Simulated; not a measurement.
Isoelectronic series with 57 electrons, each ion in its NIST ground configuration. All-electron calculation, scalar-relativistic Kohn-Sham, BLYP, spin-polarised, spherical densities, finite nucleus; open shells are filled with parallel spins first (spin-orbit coupling, left out, can overturn this in heavy ions); Fermi nuclear charge, rms radius of each element as measured or else 0.836 A^(1/3) + 0.57 fm. Program: a radial shooting solver on a logarithmic mesh with Libxc functionals. Total energies (hartree) and mean radii <r> (bohr) (* marks an orbital that is empty in some or all of the ions):

ion,configuration,E (hartree),5d down*,5d up*,5p down*
La,[Xe] 5d1 6s2,-8493.6474,3.053,2.985,1.803
Pr2+,[Xe] 4f3,-9237.0672,2.715,2.648,1.767
Pm4+,[Xe] 4f3,-10017.8531,2.059,2.034,1.560
Eu6+,[Kr] 4d10 4f5 5s2 5p4,-10835.4131,1.811,1.760,1.445
Tb8+,[Kr] 4d10 4f7 5s2 5p2,-11691.7298,1.630,1.583,1.347
Ho10+,[Kr] 4d10 4f9 5s2,-12586.8851,1.480,1.463,1.257
Tm12+,[Kr] 4d10 4f9 5s2,-13522.1956,1.336,1.323,1.159
Lu14+,[Kr] 4d10 4f10 5s1,-14496.5197,1.232,1.217,1.086
Ta16+,[Kr] 4d10 4f11,-15511.8766,1.146,1.140,1.021
Re18+,[Kr] 4d10 4f11,-16569.0746,1.064,1.059,0.9588
Ir20+,[Kr] 4d10 4f11,-17668.0650,0.9936,0.9898,0.9036
Au22+,[Kr] 4d10 4f11,-18809.6617,0.9328,0.9295,0.8547
Tl24+,[Kr] 4d10 4f11,-19994.7308,0.8795,0.8767,0.8109
Bi26+,[Kr] 4d10 4f11,-21224.2104,0.8323,0.8298,0.7715
At28+,[Kr] 4d10 4f11,-22499.1914,0.7901,0.7880,0.7358
Fr30+,[Kr] 4d10 4f11,-23820.3696,0.7522,0.7503,0.7033
Ac32+,[Kr] 4d10 4f11,-25189.7660,0.7179,0.7162,0.6735
Pa34+,[Kr] 4d10 4f11,-26608.0735,0.6867,0.6851,0.6462
Np36+,[Kr] 4d10 4f11,-28076.7907,0.6581,0.6567,0.6209
Am38+,[Kr] 4d10 4f11,-29596.8184,0.6319,0.6306,0.5974

Time and hardware: 20 timed runs behind this took 0.21 to 0.27 s of wall time each (median 0.23 s), on one thread (processor not recorded).
